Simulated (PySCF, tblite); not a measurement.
Isomers of C4H10F2SSi, one GFN2-xTB conformer each. Single-point energies are computed at PBE0/pcSseg-1 (PySCF, gas phase, no added dispersion term), electronic only.

Problem. Rank them by PBE0/pcSseg-1 energy, lowest first (kJ/mol).
A. `[CH3:1][SiH2:2][S:3][CH2:4][CH2:5][CH:6]([F:7])[F:8]` with C1–Si2–S3–C4 -178°, Si2–S3–C4–C5 175°, S3–C4–C5–C6 -66°, C4–C5–C6–F7 -65°
B. `[CH3:1][S:2][C@@:3]([CH3:4])([SiH3:5])[CH:6]([F:7])[F:8]` with C1–S2–C3–C4 -71°, S2–C3–C6–F7 -72°
C. `[CH3:1][CH2:2][S:3][CH2:4][SiH2:5][CH:6]([F:7])[F:8]` with C1–C2–S3–C4 72°, C2–S3–C4–Si5 173°, S3–C4–Si5–C6 180°, C4–Si5–C6–F7 59°
D. `[CH3:1][CH2:2][S:3][CH2:4][CH2:5][SiH:6]([F:7])[F:8]` with C1–C2–S3–C4 -71°, C2–S3–C4–C5 100°, S3–C4–C5–Si6 -174°, C4–C5–Si6–F7 51°
E. `[CH3:1][SiH2:2][S:3][C@H:4]([CH3:5])[CH:6]([F:7])[F:8]` with C1–Si2–S3–C4 69°, Si2–S3–C4–C5 -142°, S3–C4–C6–F7 -66°

Solution. D (0.0), A (239.5), E (239.7), C (366.2), B (367.8).

As drawn, the lowest has an Si–F bond, which the highest lacks; the highest has two fluorines on one carbon, which the lowest lacks. Neighbours about 10 kJ/mol apart or less (C[SiH2]SCCC(F)F and C[SiH2]S[C@H](C)C(F)F; CCSC[SiH2]C(F)F and CS[C@@](C)([SiH3])C(F)F) can change places with a better method, another conformer or zero-point energy. GFN2-xTB itself gives, in the same order: 0.0, 247.9, 246.6, 368.6, 323.2. Both levels put the same isomer lowest; measured from each level's own lowest isomer, the values differ by up to 44.6 kJ/mol (CS[C@@](C)([SiH3])C(F)F: 323.2 against 367.8).

Problem. Which frontier levels, dipoles and rotational constants go with these structures?

Solution. 
| SMILES | HOMO (eV, PBE0/pcSseg-1) | LUMO (eV) | dipole (D) | A, B, C (MHz) |
| --- | --- | --- | --- | --- |
| CCSCC[SiH](F)F | -6.47 | 0.64 | 2.18 | 2583, 616.5, 547.5 |
| C[SiH2]SCCC(F)F | -6.95 | 0.13 | 3.01 | 3608, 505.6, 504.3 |
| C[SiH2]S[C@H](C)C(F)F | -7.04 | 0.47 | 1.97 | 2069, 825.1, 736.3 |
| CCSC[SiH2]C(F)F | -6.51 | 0.28 | 0.69 | 2604, 559.4, 517.7 |
| CS[C@@](C)([SiH3])C(F)F | -6.60 | 0.40 | 2.68 | 1870, 1067, 984.3 |

Problem. What happens when harmonic zero-point energies from GFN2-xTB frequencies are added?

Solution. 
```tsv
SMILES	ZPE (kJ/mol)	electronic (kJ/mol)	with ZPE (kJ/mol)
CCSCC[SiH](F)F	355.4	0.0	0.0
C[SiH2]SCCC(F)F	345.5	239.5	229.6
C[SiH2]S[C@H](C)C(F)F	344.8	239.7	229.2
CCSC[SiH2]C(F)F	341.8	366.2	352.6
CS[C@@](C)([SiH3])C(F)F	336.9	367.8	349.3
```

The zero-point energies span 18.5 kJ/mol. The lowest isomer stays, but the order above it changes.

Wall time of the runs with 18 atoms in the input: PBE0/pcSseg-1 NMR shielding in PySCF (5 runs), 44 to 48 s each. They ran on one thread of AMD EPYC 7R43 or Arm Neoverse V1. The times give a sense of scale. The hosts were shared with other jobs, which can slow a run.
